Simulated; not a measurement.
Tuning the range parameter of LC-ωPBE so that −HOMO meets the ionisation energy; basis def2-SVP. System: cis-[Cr(CN)2(en)2]+ (C₆H₁₆CrN₆⁺). Charge 1, multiplicity 4. Geometry: r2SCAN-D4/def2-SVP. The ionised state is a triplet, and HOMO is the level of the spin that leaves.

Geometry of the quartet:

```xyz
29

Cr    0.385    0.220   -0.442
C     2.021   -0.548   -1.294
N     2.977   -1.111   -1.670
C     0.395    1.928   -1.478
N     0.246    2.952   -2.028
N     0.513   -1.466    0.912
C     1.653   -1.193    1.831
C     1.597    0.260    2.262
N     1.562    1.106    1.046
H    -0.330   -1.671    1.459
H     0.714   -2.317    0.378
H     1.645   -1.864    2.705
H     2.578   -1.385    1.265
H     0.678    0.459    2.841
H     2.451    0.508    2.913
H     2.492    1.156    0.611
H     1.309    2.075    1.257
N    -0.810   -0.676   -1.909
C    -2.239   -0.627   -1.524
C    -2.507    0.705   -0.851
N    -1.551    0.873    0.279
H    -0.637   -0.096   -2.739
H    -0.512   -1.620   -2.171
H    -2.905   -0.767   -2.392
H    -2.434   -1.462   -0.828
H    -2.324    1.531   -1.556
H    -3.554    0.773   -0.514
H    -1.909    0.391    1.109
H    -1.503    1.866    0.528
```

At LC-ωPBE (ω = 0.10 bohr⁻¹)/def2-SVP, LC-ωPBE (ω = 0.15 bohr⁻¹)/def2-SVP, LC-ωPBE (ω = 0.20 bohr⁻¹)/def2-SVP, LC-ωPBE (ω = 0.30 bohr⁻¹)/def2-SVP the charge 2 triplet is spin-contaminated (final ⟨S²⟩ up to 2.16, 2.00 for a pure state).

| ω (1/bohr) | HOMO (eV) | LUMO (eV) | vertical IE (eV) | HOMO + IE (eV) |
| --- | --- | --- | --- | --- |
| 0.1 | -10.92 | -5.52 | 12.37 | 1.46 |
| 0.15 | -11.64 | -4.95 | 12.56 | 0.91 |
| 0.2 | -12.32 | -4.47 | 12.80 | 0.48 |

Q: Estimate the row for 0.3 bohr⁻¹.

A: 
```
ω (1/bohr)  HOMO (eV)  LUMO (eV)  vertical IE (eV)  HOMO + IE (eV)
       0.3     -13.49      -3.71             13.36           -0.13
```

Q: Where does the tuning condition hold?

A: Near ω = 0.28 bohr⁻¹, by linear interpolation.

Time and hardware: 8 timed runs behind this (inputs of 29 atoms) took 9 to 23 s of wall time each (median 15 s), on one NVIDIA H100 GPU, with 2 threads of AMD EPYC 7R13. Launch command: `dft run in.yaml --threads 2 --pin off --events-out ev --progress --plain --max-ram 32768MiB --backend cuda --devices 0, --max-vram 18GiB`. The hosts and some GPUs were shared, so the times are rough. The program was a development build.
